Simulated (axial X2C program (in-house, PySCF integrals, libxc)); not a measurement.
## Worked dissociation energy of FrF⁻: MP2, without spin–orbit coupling

All values were computed with an in-house relativistic program for diatomic molecules. Spin-free means the one-electron spin-free X2C Hamiltonian. Basis: Fr dyall-av2z [14s16p10d5f], F dyall-av2z [6s5p2d] (cores contracted in-house); Gaussian nuclei, density fitting, unrestricted open shells. Masses: Fr 223.020 u, F 18.998 u.

Molecular state: M_S = 1/2, Λ = 0 (beyond evenly filled blocks: σα).

Correlated methods: 17 electrons correlated (number of frozen shells: Fr 5 s, 4 p, 3 d, 1 f; F 1 s), 171 virtual spin orbitals or spinors in MP2.

* E(Fr) (2M_S = 1, M_L = 0): -24258.947771 hartree
* E(F-) (2M_S = 0, M_L = 0): -99.803936 hartree
* E(FrF⁻) at Re: -24358.816061 hartree
* ωe: 262.5 cm⁻¹
* ωexe: 1.7 cm⁻¹

Question: Work out De and D0.

Answer: De = -24258.947771 + (-99.803936) − (-24358.816061) = 0.06435 hartree = 1.751 eV. The zero-point energy is ωe/2 − ωexe/4 = 131 cm⁻¹ = 0.016 eV, so D0 = 1.735 eV.

The state is one determinant whose occupation by symmetry is held fixed; it was picked as the lowest of a PBE0 search that is not exhaustive. Dissociation energies refer to the lowest single-determinant-based atoms at the same level and basis. PBE0 can misorder states that lie within some tenths of an eV, so this need not be the ground state of the molecule. The nearest other spin-free determinant of the search, M_S = 1/2, Λ = 1, lies 0.38 eV up at the distance of the search.

Each atomic determinant is the lowest at this level and need not be a pure term. Totals compare only within one Hamiltonian and basis.

Run time: the calculation behind this (2 atoms in its input) took 7.4 s on one thread (processor not recorded).
